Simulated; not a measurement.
Species: CH₄OSi₂ (charge 0, multiplicity 1), formula CH4OSi2.

How many basis functions does frozen-core CCSD(T)/cc-pVTZ // B3LYP-D3(BJ)/def2-TZVP run with an electronic-structure code use, how many core orbitals are frozen, and how many electrons are correlated?

184 basis functions and 12 frozen orbitals, which leaves 22 correlated electrons. Core time is of the order of minutes.
